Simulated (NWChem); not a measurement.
```csv
,SMILES,formula,geometry optimised at
A,[CH3][Sc]([NH2])[NH2],CH7N2Sc,PBE0/def2-SVP
B,[CH3][Al]([CH3])[O][SiH2]N,C2H10AlNOSi,PBE0/def2-SVP
C,[Be]([SeH])[SiH3],BeSiH4Se,PBE0/def2-SVP
D,C[CH](C)[MgH],C3H8Mg,B3LYP/6-31G* (spherical d)
```

### Question
Rank by vertical ionisation energy (ΔSCF), lowest first, as NWChem gives it at PBE0/6-31G*. Flexible species stand in one conformer each, which need not be the lowest.

### Answer
D (7.94 eV), A (8.58 eV), B (8.87 eV), C (9.66 eV)
